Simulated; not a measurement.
Species: the hassium ion Hs5+. Configuration: [Rn] 5f14 6d3.

Calculated with a radial shooting solver on a logarithmic mesh with Libxc functionals: non-relativistic Kohn-Sham, B86b exchange with PBE correlation, spin-unpolarised, spherical densities, point nucleus; relativity is left out, which matters for an element this heavy.

Energy parts (hartree):
part                       energy
total                 -37555.6543
kinetic                37549.3894
electron-nucleus      -88853.0312
Hartree                14314.2939
exchange-correlation    -566.3064

Orbitals (lengths in bohr, moments of r in powers of bohr; <r^-3> diverges for s and p1/2):
| orbital | occ. | eigenvalue (hartree) | <r^-3> |
|---|---|---|---|
| 1s | 2 | -5152.802 | - |
| 2s | 2 | -925.0432 | - |
| 2p | 6 | -899.8232 | 46420 |
| 3s | 2 | -247.4276 | - |
| 3p | 6 | -234.6416 | 10870 |
| 3d | 10 | -210.7409 | 2014 |
| 4s | 2 | -69.58788 | - |
| 4p | 6 | -63.34931 | 3035 |
| 4d | 10 | -51.63002 | 527.4 |
| 4f | 14 | -35.14098 | 147.6 |
| 5s | 2 | -17.82725 | - |
| 5p | 6 | -15.15455 | 826.9 |
| 5d | 10 | -10.32632 | 126.8 |
| 5f | 14 | -4.27313 | 25.18 |
| 6s | 2 | -4.34355 | - |
| 6p | 6 | -3.49340 | 153.0 |
| 6d | 3 | -2.15677 | 16.65 |

The highest occupied level is 6d at -58.689 eV. The electron density at the nucleus is 9.142e+05 e/bohr^3. The density falls to 0.001 e/bohr^3 at r = 3.20 bohr. Virial ratio -V/T = 2.00017.

The calculation behind this took 0.19 s (wall time) on one thread (processor not recorded).
